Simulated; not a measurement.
Reactions of AlBrFHS, SMILES `[F][Al]([SH])[Br]`.

Gas-phase electronic energies from the program, PBE0-D4/def2-TZVP geometries. CBS: MP2 limit from def2 TZ/QZ plus the TZ coupled-cluster correction, frozen cores. This one scheme is used for every species. Open shells (•) are unrestricted, without spin–orbit coupling. Elements past krypton have def2 core potentials. For Br, In outer-core shells are correlated without core-valence functions, which leaves a few kJ/mol of doubt a bond. Scalar relativity is left out up to krypton. Each species was taken in one conformer, which may not be the lowest.

```csv
reaction,CCSD/CBS(def2) (eV),CCSD(T)/CBS(def2) (eV)
`[F][Al]([SH])[Br]` + NH₃ → `[NH2][Al]([F])[Br]` + H₂S,0.17,0.19
`[F][Al]([SH])[Br]` + `N=CBr` → `N=[CH][Al]([F])[SH]` + Br₂,2.24,2.24
`[F][Al]([SH])[Br]` → `[F][Al][Br]`• + `[SH]`•,4.12,4.21
`[F][Al]([SH])[Br]` + H₂O → `[OH][Al]([F])[SH]` + HBr,0.29,0.30
`[F][Al]([SH])[Br]` + `C[CH2][In]([Cl])[Cl]` → `C[CH2][Al]([F])[Br]` + `[SH][In]([Cl])[Cl]`,0.20,0.21
`[F][Al]([SH])[Br]` + HCl → `[F][Al]([SH])[Cl]` + HBr,0.01,0.01
`[F][Al]([SH])[Br]` + H₂S → `[F][Al]([SH])[SH]` + HBr,0.52,0.51
`[F][Al]([SH])[Br]` + HCl → `[SH][Al]([Cl])[Br]` + H–F,0.20,0.19
`[F][Al]([SH])[Br]` + `CN[Si](F)(F)OC` → `C[NH][Al]([F])[Br]` + `CO[Si](F)(F)S`,0.40,0.39
`[F][Al]([SH])[Br]` + CH₃NH₂ → `C[NH][Al]([F])[Br]` + H₂S,0.18,0.19
```

Largest T1 diagnostic: 0.013, for `N=[CH][Al]([F])[SH]`.

Wall-clock times of runs on species here (2 to 14 atoms): PBE0-D4/def2-TZVP relaxation (24 runs), 0.6 s to 6.1 min each on 2 to 4 threads, plus one NVIDIA H100 GPU for 2 of the runs; PBE0-D4/def2-TZVP vibrational analysis (22 runs), 0.8 s to 4.9 min each on 2 to 4 threads, plus one NVIDIA H100 GPU for one of the runs. They ran on various AMD EPYC and Arm Neoverse processors (where recorded). Some hosts and some GPUs were shared, and the program was a development build.
